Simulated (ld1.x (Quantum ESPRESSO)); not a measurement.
**PBEsol ultrasoft dataset for Li (Z = 3), non-relativistic all-electron reference.**

The input file (ld1.x (Quantum ESPRESSO) 7.5):

```
&input
   title='Li', zed=3., rel=0, dft='PBESOL', iswitch=3,
   config='[He] 2s0.5 2p0',
   nld=2, rlderiv=5.00, eminld=-6.0, emaxld=5.0, deld=0.02
 /
 &inputp
   pseudotype=3, tm=.true., lloc=-1, rcloc=4.00,
   nlcc=.false.,
   file_pseudopw='Li.UPF', file_wfcaegen='ae.wfc', file_wfcncgen='nc.wfc', file_beta='beta', file_chi='chi', file_wfcusgen='us.wfc'
 /
4
1S  1  0   2.00   0.00  0.90  0.95  0.0
2S  2  0   0.50   0.00  0.90  0.95  0.0
2P  2  1   0.00   0.00  4.30  4.60  0.0
2P  2  1   0.00   1.05  4.30  4.60  0.0
 &test
   configts(1)='1s2 2s0.5 2p0'
 /
```

Command:

```bash
ld1.x < Li.in > Li.out
```

The program printed (shortened: banner, matrices, multipoles, cross overlaps and the repeated all-electron block are left out):

```
[... start of the log left out ...]
      Wfc   1S  rcut= 0.906  Using Troullier-Martins method
      Wfc-us  1S rcutus= 0.953  Estimated cut-off energy=    54.68 Ry

      Wfc   2S  rcut= 0.906  Using Troullier-Martins method
      Wfc-us  2S rcutus= 0.953  Estimated cut-off energy=   108.62 Ry

      Wfc   2P  rcut= 4.269  Using Troullier-Martins method
      Wfc-us  2P rcutus= 4.602  Estimated cut-off energy=     3.69 Ry

      Wfc   2P  rcut= 4.269  Using Troullier-Martins method
      Wfc-us  2P rcutus= 4.602  Estimated cut-off energy=     4.34 Ry

       Warning: n=1, l=0 expected 0 nodes, found 1
       Setting wfc to zero for this iteration
       (This warning will only be printed once per wavefunction)

       Zero norm: self consistency problem; state:  1 (l=  0, j=0.0)

     ------------------- End of pseudopotential generation -------------------

     Computing logarithmic derivative in   4.99110
       Zero norm: self consistency problem; state:  1 (l=  0, j=0.0)

       Warning: n=2, l=0 expected 1 nodes, found 0
       Setting wfc to zero for this iteration
       (This warning will only be printed once per wavefunction)

       Zero norm: self consistency problem; state:  2 (l=  0, j=0.0)
       Zero norm: self consistency problem; state:  1 (l=  0, j=0.0)

 %%%%%%%%%%%%%%%%%%%%%%%%%%%%%%%%%%%%%%%%%%%%%%%%%%%%%%%%%%%%%%%%%%%%%%%%%%%%%%
     Error in routine chargeps (1):
     negative rho
 %%%%%%%%%%%%%%%%%%%%%%%%%%%%%%%%%%%%%%%%%%%%%%%%%%%%%%%%%%%%%%%%%%%%%%%%%%%%%%

     stopping ...
```

The run stopped because the pseudo-density turned negative during the self-consistent test, most likely because a state had been found with a wrong node count and its wave set to zero before.

The run took about 0.24 s on one core of a shared server CPU.
